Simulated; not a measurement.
Values are calculated unless marked as measured or tabulated.
Ra, 88 electrons, occupied as [Rn] 5f1 7s1 (not the ground configuration).

Code: a radial shooting solver on a logarithmic mesh with Libxc functionals. Model: Dirac Kohn-Sham, PBE, spin-unpolarised, spherical densities, finite nucleus; open shells fill j = l - 1/2 first; Fermi nuclear charge, rms radius 5.7211 fm.

Energy parts (eV):
total: -681333.91
kinetic: 815241.77
electron-nucleus: -1741452.31
Hartree: 256888.83
exchange-correlation: -12012.19

Orbitals (lengths in bohr, moments of r in powers of bohr; <r^-3> diverges for s and p1/2; r(max) is where P^2 peaks):
orbital  occ.  eigenvalue (eV)    r(max)      <r^2>      <r>  <r^-3>  small-component weight
1s1/2       2        -103903.2  0.008784  0.0002965  0.01457       -                1.15e-01
2s1/2       2        -19079.52   0.05190   0.004399  0.06046       -                2.68e-02
2p1/2       2        -18384.67   0.03743   0.003056  0.04921       -                2.70e-02
2p3/2       4        -15309.72   0.04586   0.004227  0.05890   30080                2.32e-02
3s1/2       2        -4734.170    0.1462    0.02844   0.1572       -                9.14e-03
3p1/2       2        -4415.614    0.1357    0.02565   0.1480       -                9.10e-03
3p3/2       4        -3715.692    0.1525    0.03185   0.1655    7319                8.00e-03
3d3/2       4        -3197.808    0.1177    0.02405   0.1431    1296                7.89e-03
3d5/2       6        -3052.641    0.1223    0.02571   0.1484    1022                7.60e-03
4s1/2       2        -1163.431    0.3265     0.1335   0.3438       -                3.25e-03
4p1/2       2        -1021.347    0.3229     0.1340   0.3430       -                3.15e-03
4p3/2       4        -843.1755    0.3561     0.1628   0.3786    1879                2.73e-03
4d3/2       4        -613.1287    0.3450     0.1647   0.3779   308.2                2.52e-03
4d5/2       6        -580.0258    0.3548     0.1741   0.3888   237.0                2.42e-03
4f5/2       6        -278.9343    0.3059     0.1749   0.3850   56.30                2.07e-03
4f7/2       8        -270.7040    0.3103     0.1799   0.3907   52.97                2.03e-03
5s1/2       2        -244.1320    0.6901     0.6004   0.7327       -                9.82e-04
5p1/2       2        -191.2285    0.7143     0.6631   0.7682       -                8.92e-04
5p3/2       4        -152.1660    0.7868     0.8105   0.8494   409.3                7.52e-04
5d3/2       4         -75.2075    0.8678      1.093   0.9792   52.64                5.66e-04
5d5/2       6         -69.6611    0.8930      1.163    1.010   39.84                5.36e-04
5f5/2       1          -0.3769     15.71      261.2    14.75  0.1290                9.31e-06
6s1/2       2         -37.8139     1.522      3.152    1.679       -                2.16e-04
6p1/2       2         -23.8367     1.690      4.122    1.913       -                1.65e-04
6p3/2       4         -18.1936     1.896      5.284    2.164   56.94                1.29e-04
7s1/2       1          -5.4588     3.880      21.72    4.399       -                3.18e-05

The highest occupied level is 5f5/2 at -0.377 eV. The electron density at the nucleus is 4.434e+06 e/bohr^3.

Empty levels of this run are not shown, since the potential may be unsettled where no density lies.

Timing: the run behind this took 0.48 s of wall time on one thread (processor not recorded).
